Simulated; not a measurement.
Program: an electronic-structure code. Geometries: PBE0-D4/def2-TZVP. ΔE: electronic, gas phase. CCSD(T)/CBS adds triple-zeta CCSD(T) − MP2 to the extrapolated MP2 energy (def2 sets, frozen cores). This one scheme is used for every species. DFT in def2-TZVPP. B3LYP here is the variant with VWN-RPA as its local correlation; programs differ in this. One conformer a species, not always the lowest.

Reaction (formal exchange of groups at the Si–Si bond): `F[SiH2][SiH](Cl)Cl` + `C[SiH3]` → `C[SiH2][SiH2]F` + `Cl[SiH2]Cl`

`F[SiH2][SiH](Cl)Cl`:

Cartesian coordinates in Å:
```
F -1.241 -0.013 1.988
Si -1.147 -0.129 0.392
Si 1.092 -0.003 -0.289
Cl 1.886 1.806 0.249
Cl 1.051 -0.164 -2.336
H -1.905 0.992 -0.215
H -1.730 -1.432 -0.016
H 1.994 -1.057 0.227
```

`C[SiH3]`:

Z-matrix (Å, degrees):
```
C
Si 1 1.871
H 1 1.092 2 110.8
H 1 1.092 2 110.8 3 -120.0
H 1 1.092 2 110.8 3 120.0
H 2 1.488 1 110.7 3 -179.9
H 2 1.488 1 110.7 3 -59.9
H 2 1.488 1 110.7 3 60.1
```

`C[SiH2][SiH2]F`:

Cartesian coordinates in Å:
```
C -1.307 0.716 -0.905
Si -0.590 -0.074 0.638
Si 1.680 -0.589 0.373
F 1.867 -1.574 -0.887
H -1.214 0.042 -1.760
H -2.365 0.946 -0.765
H -0.784 1.644 -1.145
H -1.332 -1.319 0.984
H -0.692 0.852 1.803
H 2.491 0.630 0.100
H 2.246 -1.273 1.566
```

`Cl[SiH2]Cl`:

Cartesian coordinates in Å:
```
Cl -0.993 -0.326 1.662
Si 0.007 -0.097 -0.102
Cl 0.891 1.741 -0.174
H -0.966 -0.192 -1.207
H 1.061 -1.127 -0.179
```

Task: Is it downhill or uphill in electronic energy at CCSD(T)/CBS, and by how much? (Best estimate.)

Result: The calculation gave: Nearly level: ΔE = -2.5 kJ/mol.

Task: What do these levels give: r2SCANh-D4, CAM-B3LYP-D4, ωB97X-V, B3LYP, CCSD/def2-SVP, CCSD(T)/def2-SVP? (Estimate.)

Result: The calculation gave: r2SCANh-D4 -2.3, CAM-B3LYP-D4 -1.0, ωB97X-V -2.4, B3LYP -2.6, CCSD/def2-SVP -4.0, CCSD(T)/def2-SVP -3.6 kJ/mol.

Task: What do rigid-rotor, harmonic-oscillator terms from PBE0-D4/def2-TZVP frequencies (298.15 K, 1 bar) make of the CCSD(T)/CBS value? (Estimate.)

Result: The calculation gave: ΔZPE = +1.5 kJ/mol, ΔH = -2.1 kJ/mol, ΔS = 4 J/(mol·K), ΔG = -3.3 kJ/mol. Modes under 50 cm⁻¹ make the entropy rough.

Largest T1 diagnostic among the species: 0.012.

Leaving LDA and LC-ωPBE aside and taking each functional with its dispersion term where it has one, the values, not all of them listed here, spread over 5.3 kJ/mol, from PBE-QIDH to BLYP-D4. The D4 term adds +3.1 kJ/mol with B3LYP and +1.7 kJ/mol with PBE0; it sums over pairs of atoms, weighted by their polarisabilities, and B3LYP, whose exchange is more repulsive, gets the larger term.

Wall times of runs on species here (5 to 11 atoms): CCSD(T)/def2-SVP single point (4 runs), 0.35 to 2.7 s each; PBE0-D4/def2-TZVPP single point (4 runs), 0.7 to 2.6 s each; CAM-B3LYP-D4/def2-TZVPP single point (4 runs), 0.75 to 3.2 s each; r2SCANh-D4/def2-TZVPP single point (4 runs), 1.2 to 4 s each; PBE0-D4/def2-TZVP relaxation (4 runs), 2.9 to 28 s each; PBE0-D4/def2-TZVP vibrational analysis (4 runs), 18 to 95 s each. They ran on 2 to 4 threads of various AMD EPYC, Arm Neoverse and Intel Xeon processors (where recorded). Some hosts were shared, and the program was a development build.
